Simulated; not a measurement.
Values are calculated unless marked as measured or tabulated.
Ra84.4+, 3.6 electrons, occupied as 1s1.6 2s2 (fractional occupations, a model configuration). Level of theory: Dirac Kohn-Sham, PBE, spin-unpolarised, spherical densities, finite nucleus; Fermi nuclear charge, rms radius 5.7211 fm (a radial shooting solver on a logarithmic mesh with Libxc functionals).

Normalised radial functions P(r) = r R(r) (large component), r in bohr:

r,1s1/2,2s1/2
0.0008291,2.2511,0.9366
0.0009966,2.5564,1.0605
0.001198,2.8940,1.1961
0.00144,3.2641,1.3427
0.001745,3.6835,1.5057
0.002097,4.1137,1.6687
0.002521,4.5653,1.8337
0.00303,5.0283,1.9937
0.003672,5.5081,2.1450
0.004413,5.9441,2.2612
0.005305,6.3308,2.3321
0.006428,6.6480,2.3345
0.007726,6.8326,2.2424
0.009287,6.8630,2.0305
0.01116,6.7060,1.6723
0.01353,6.3183,1.1207
0.01626,5.7288,0.4150
0.01954,4.9500,-0.4479
0.02349,4.0365,-1.4193
0.02846,3.0287,-2.4545
0.03421,2.1108,-3.3396
0.04113,1.3296,-3.9763
0.04943,0.7417,-4.2370
0.0599,0.3450,-4.0372
0.072,0.1383,-3.4317
0.08654,0.0448,-2.5699
0.1049,0.0105,-1.6271
0.126,0.0019,-0.8819
0.1515,0.0002,-0.3905
0.1821,0.0000,-0.1360

1s1/2: eigenvalue -116147 eV, 0 radial nodes, <r> = 0.0145 bohr, 90 % of the charge inside 0.0267 bohr. 2s1/2: eigenvalue -29210 eV, 1 radial node at r = 0.0178 bohr, <r> = 0.0580 bohr, 90 % of the charge inside 0.0911 bohr.

Time and hardware: the run behind this took 0.02 s (wall time) on one thread (processor not recorded).
